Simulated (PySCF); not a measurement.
Molecule: SMILES Fc1ccccc1F, C₆H₄F₂.

Bonds (- single, = double, # triple, : aromatic): F1-C2 1.327 Å, C2:C3 1.387 Å, C3:C4 1.395 Å, C4:C5 1.393 Å, C5:C6 1.395 Å, C6:C7 1.387 Å, C7-F8 1.327 Å, C7:C2 1.396 Å. C3 carries H9; C4 carries H10; C5 carries H11; C6 carries H12.

Geometry PBE0-D3(BJ)/def2-SVP throughout; GIAO in PySCF 2.14, gas phase, one conformer, non-relativistic; equivalent atoms averaged; functional PBE0.

For orientation, cc-pVDZ gives these shifts δ (against CFCl3, TMS at the same level): F1/F8 -127.3, C2/C7 151.5, C4/C5 123.0, C3/C6 117.4, H9/H12 6.95, H10/H11 6.98 ppm.

A run gave: F1/F8 -31.5, C2/C7 122.5, C4/C5 106.9, C3/C6 104.5, H9/H12 6.71, H10/H11 6.69 ppm (shifts δ (against CFCl3, TMS at the same level)).

**Question.** Which basis set was used in that run?
A. def2-SVP
B. STO-3G
C. 6-31G*
D. cc-pVTZ

**Answer.** B. F1/F8 tells them apart best: STO-3G gives -31.5, def2-SVP gives -118.0, cc-pVTZ gives -134.8, 6-31G* gives -131.8 ppm.

Wall-clock times with 12 atoms in the input: PBE0/STO-3G NMR shielding, 4 s; PBE0/6-31G* NMR shielding, 12 s; PBE0/def2-SVP NMR shielding, 12 s; PBE0/cc-pVDZ NMR shielding, 13 s; PBE0/cc-pVTZ NMR shielding, 43 s. They ran on one thread (processor not recorded). Each time covers all that its run computed.
